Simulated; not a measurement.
Gas-phase electronic energies from the program, PBE0-D4/def2-TZVP geometries. CCSD(T)/CBS adds triple-zeta CCSD(T) − MP2 to the extrapolated MP2 energy (def2 sets, frozen cores). DFT in def2-TZVPP. B3LYP here is the variant with VWN-RPA as its local correlation; programs differ in this. One conformer a species, not always the lowest.

Reaction (ligand exchange at the Si–N bond): `BN(C)[SiH2][SiH3]` + `O=C(O)O` → `O=C(O)O[SiH2][SiH3]` + `BNC`

| level | ΔE (kJ/mol) | difference from CCSD(T)/CBS |
| --- | --- | --- |
| PBE-D4 | -41.4 | 3.2 |
| B2PLYP | -49.1 | -4.5 |
| PBE | -44.4 | 0.2 |
| B3LYP | -52.3 | -7.7 |
| MP2/def2-TZVPP | -41.1 | 3.5 |
| CCSD(T)/def2-TZVPP | -43.2 | 1.4 |
| HF/def2-QZVPP | -57.1 | -12.5 |
| MP2/def2-QZVPP | -42.1 | 2.5 |
| HF/CBS(def2) | -57.2 | -12.6 |
| CCSD/CBS(def2) | -46.2 | -1.6 |
| CCSD(T)/CBS | -44.6 | 0 |

Largest T1 diagnostic among the species: 0.015.

The D4 term adds +4.7 kJ/mol with B3LYP and +2.6 kJ/mol with PBE0; it sums over pairs of atoms, weighted by their polarisabilities, and B3LYP, whose exchange is more repulsive, gets the larger term. In def2-TZVPP, CCSD(T) changes the Hartree–Fock value by +13.2 kJ/mol (the triples alone add +1.6 kJ/mol) and MP2 changes it by +15.4 kJ/mol.

CCSD(T)/CBS has its own doubt, a few kJ/mol and more with outer-core shells, so smaller differences from it don't rank the levels.

Wall times of runs on species here (6 to 15 atoms): PBE-D4/def2-TZVPP single point (4 runs), 0.9 to 3.7 s each on 2 to 4 threads, plus one NVIDIA H100 GPU for one of the runs; PBE0-D4/def2-TZVP vibrational analysis (3 runs), 28 s to 4.5 min each on 2 to 4 threads. They ran on various AMD EPYC and Arm Neoverse processors. The hosts and some GPUs were shared, and the program was a development build.
